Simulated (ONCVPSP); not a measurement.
## Pseudopotential generation for Mo: ONCV, PBE, scalar-relativistic.

ONCVPSP 4.0.1 was run on this input:

```
# ATOM AND REFERENCE CONFIGURATION
# atsym  z   nc   nv     iexc    psfile
  Mo 42.00    6    4        4      upf
#
#   n    l    f
    1    0    2.00
    2    0    2.00
    2    1    6.00
    3    0    2.00
    3    1    6.00
    3    2   10.00
    4    0    2.00
    4    1    6.00
    4    2    5.00
    5    0    0.50
#
# PSEUDOPOTENTIAL AND OPTIMIZATION
# lmax
    2
#
#   l,   rc,      ep,       ncon, nbas, qcut
    0    2.00    0.00    3    7    6.60
    1    2.10    0.00    3    7    8.20
    2    2.50    0.00    5   10    6.60
#
# LOCAL POTENTIAL
# lloc, lpopt,  rc(5),   dvloc0
    1    5    2.10    0.00
#
# VANDERBILT-KLEINMAN-BYLANDER PROJECTORs
# l, nproj, debl
    0    2    2.00
    1    0    2.50
    2    2    2.30
#
# MODEL CORE CHARGE
# icmod, fcfact, rcfact
    3    4.75    1.25
#
# LOG DERIVATIVE ANALYSIS
# epsh1, epsh2, depsh
   -4.00    5.00    0.02
#
# OUTPUT GRID
# rlmax, drl
    6.00    0.01
#
# TEST CONFIGURATIONS
# ncnf
    4
# nvcnf
#   n    l    f
    4
    4    0    2.00
    4    1    6.00
    4    2    5.00
    5    0    1.00
#
    4
    4    0    2.00
    4    1    6.00
    4    2    5.00
    5    0    0.00
#
    4
    4    0    2.00
    4    1    6.00
    4    2    4.00
    5    0    0.00
#
    4
    4    0    2.00
    4    1    6.00
    4    2    5.50
    5    0    0.50
#
```

Command:

```bash
oncvpsp.x < Mo.dat > Mo.out
```

Resulting log (shortened: citation, most of the input echo, consistency checks and plot data are left out):

```
ONCVPSP  (Optimized Norm-Conservinng Vanderbilt PSeudopotential)
scalar-relativistic version 4.0.1

test_data: rc < rc(lloc) for l = 0.  Not allowed.
ERROR: test_data found   1 ERROR; stopping
```

The run stopped because the input breaks a rule of the program: no channel may have a smaller radius than the local channel.

The run took about 0.02 s on one core of a shared server CPU.
